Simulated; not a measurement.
An input meant for TiMeF3 (CH3F3Ti) (charge 0, singlet).

```yaml
crystal:
  periodic: [false, false, false]
  atoms:
    - {symbol: Ti, position_ang: [0.151052, 0.070069, -0.968726]}
    - {symbol: C, position_ang: [0.052887, 0.085721, 1.022029]}
    - {symbol: H, position_ang: [-1.071108, 0.336183, 1.412421]}
    - {symbol: H, position_ang: [0.623071, 1.058222, 1.432650]}
    - {symbol: H, position_ang: [0.567741, -0.819584, 1.342086]}
    - {symbol: F, position_ang: [1.632787, -0.025722, -1.288269]}
    - {symbol: F, position_ang: [-0.801271, 1.514762, -1.491063]}
    - {symbol: F, position_ang: [-0.810363, -1.380481, -1.585871]}
basis:
  gaussian: {orbitals: cc-pVDZ, nuclear_model: gaussian}
hamiltonian: {xc: {name: PBE0}, dispersion: d3bjatm}
relax: {f_tol: 0.001, max_steps: 1}
```

```sh
$ dft run in.yaml --threads 4 --pin off --events-out ev --progress --plain --max-ram 3916MiB
```

Output, abridged:

```
Functional definition: PBE0
1231 factors; integrals over basis functions are off by at most 2.8e-4 eV
mean field evaluation 1: about -32333.8063 eV, gradient 6.7e1 eV
mean field evaluation 2: about -32258.0173 eV, gradient 2.4e2 eV
mean field evaluation 4: about -32342.0041 eV, gradient 1.4e1 eV
mean field evaluation 8: about -32342.3962 eV, gradient 4.5e-1 eV
mean field evaluation 16: about -32342.3966 eV, gradient 4.1e-5 eV
mean field -32342.39658400 eV, -1188.5611519981 hartree, gradient 4.1e-5 eV, S^2 0.000000; 0 other end points of the search recorded, 0 dependent functions left out
reference -32342.39664507 eV, -1188.5611542424 hartree; 29, 29 occupied and 85, 85 virtual orbitals, 1231 factors
relax step   1: F+E_penalty+E_count = -32342.51531356 eV  Δ(F+E_penalty+E_count) = +0.000e0 eV  max|allowed force component| = 1.446e1 eV/Å  Δτ_max = 0.0000 Å  (30 SCF iters, accepted)
Error: geometry relaxation did not converge after 1 steps: max|allowed force component| = 1.45e1 eV/Å (threshold 1.0e-3). Raise `relax.max_steps` over both its present limit and 1, loosen `relax.f_tol`, or start from a geometry closer to equilibrium. Where this run's directory can be resumed (`checkpoint.write`), a resume goes on for up to `relax.max_steps` more
```

In this input the relaxation is allowed too few steps for its threshold. The SCF steps converged, but the relaxation ran out of steps.

Timing: the run behind this (8 atoms in its input) lasted 2.7 s of wall time on 4 threads of Arm Neoverse V2. The host was shared, and the program was a development build.
